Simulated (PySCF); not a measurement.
AlH5O3S, neutral, multiplicity 1.

```xyz
10

Al     0.5759     0.1696    -0.3172
O      0.5198     1.7714     0.3147
H      1.2409     2.1053     0.8565
O      1.9095    -0.7854     0.1815
H      2.1120    -1.6396    -0.2089
O     -0.2674    -0.1272    -1.7980
H     -0.0339     0.3461    -2.6023
S     -1.5205    -0.6309     0.9650
H     -1.6536     0.6770     1.2931
H     -2.1197    -0.4692    -0.2404
```
Charge 0, spin multiplicity 1.

The structure is a stationary point at B3LYP-D3(BJ)/def2-SVP. The structure was generated by enumeration; whether it is a known compound was not checked. One conformer was computed; it need not be the lowest.

Calculation: PySCF with PBE/pcSseg-1. Non-relativistic, no solvent.

Computed absolute GIAO shielding of each atom: isotropic value and principal components (ppm):
```json
[
 {"atom": "Al1", "σ(iso)": "464.6", "σ11": "400.9", "σ22": "490.5", "σ33": "502.4", "span": "101.5"},
 {"atom": "O2", "σ(iso)": "300.5", "σ11": "258.9", "σ22": "298.9", "σ33": "343.6", "span": "84.7"},
 {"atom": "H3", "σ(iso)": "30.2", "σ11": "22.7", "σ22": "24.4", "σ33": "43.6", "span": "20.9"},
 {"atom": "O4", "σ(iso)": "301.8", "σ11": "274.8", "σ22": "292.8", "σ33": "337.8", "span": "63.0"},
 {"atom": "H5", "σ(iso)": "30.2", "σ11": "22.8", "σ22": "24.2", "σ33": "43.5", "span": "20.7"},
 {"atom": "O6", "σ(iso)": "297.8", "σ11": "259.6", "σ22": "292.9", "σ33": "340.9", "span": "81.3"},
 {"atom": "H7", "σ(iso)": "30.6", "σ11": "22.7", "σ22": "23.9", "σ33": "45.2", "span": "22.4"},
 {"atom": "S8", "σ(iso)": "656.1", "σ11": "544.9", "σ22": "644.0", "σ33": "779.4", "span": "234.6"},
 {"atom": "H9", "σ(iso)": "28.3", "σ11": "21.8", "σ22": "25.8", "σ33": "37.4", "span": "15.6"},
 {"atom": "H10", "σ(iso)": "27.7", "σ11": "20.7", "σ22": "25.7", "σ33": "36.8", "span": "16.0"}
]
```
